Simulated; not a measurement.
The numbers below are computed, except where a source is named.
Neutral nobelium, configuration [Rn] 5f14 7s2 (the NIST ground configuration).

Code: a radial shooting solver on a logarithmic mesh with Libxc functionals. Model: scalar-relativistic Kohn-Sham, MS2 meta-GGA, spin-polarised, spherical densities, finite nucleus; meta-GGA in the generalised Kohn-Sham scheme; Fermi nuclear charge, rms radius 5.9 fm (estimated from 0.836 A^(1/3) + 0.57 fm).

Energy parts (hartree):
total: -36541.1751
kinetic: 45161.3768
electron-nucleus: -94542.1853
Hartree: 13408.8293
exchange-correlation: -569.1959

Orbitals (lengths in bohr, moments of r in powers of bohr; r(max) is where P^2 peaks):
| orbital | occ. | eigenvalue (hartree) | r(max) |
|---|---|---|---|
| 1s | 2 | -5513.122 | 0.006628 |
| 2s | 2 | -1074.665 | 0.04082 |
| 2p | 6 | -855.1281 | 0.03612 |
| 3s | 2 | -280.0468 | 0.1165 |
| 3p | 6 | -220.4244 | 0.1220 |
| 3d | 10 | -176.7850 | 0.1004 |
| 4s | 2 | -75.48349 | 0.2584 |
| 4p | 6 | -56.08105 | 0.2813 |
| 4d | 10 | -39.40146 | 0.2838 |
| 4f | 14 | -22.78680 | 0.2422 |
| 5s | 2 | -17.38490 | 0.5237 |
| 5p | 6 | -11.16224 | 0.5884 |
| 5d | 10 | -5.40810 | 0.6541 |
| 5f | 14 | -0.21512 | 0.7849 |
| 6s | 2 | -2.33293 | 1.098 |
| 6p | 6 | -0.94535 | 1.353 |
| 7s | 2 | -0.15332 | 3.128 |

The highest occupied level is 7s at -4.172 eV. For comparison, the ionisation energy in NIST's Atomic Spectra Database is 6.626 eV (measured). In exact Kohn-Sham theory the highest level is minus the ionisation energy, but local and semilocal functionals leave it too shallow, through self-interaction and a potential that decays too fast; potentials with the right tail come closer. The density falls to 0.001 e/bohr^3 at r = 4.97 bohr. The electron density at the nucleus is 1.635e+07 e/bohr^3 (large components only).

Beside tabulated values, note that scalar-relativistic runs lack spin-orbit coupling.

The run behind this took 0.46 s (wall time) on one thread of Arm Neoverse N1. The host was shared with other jobs.
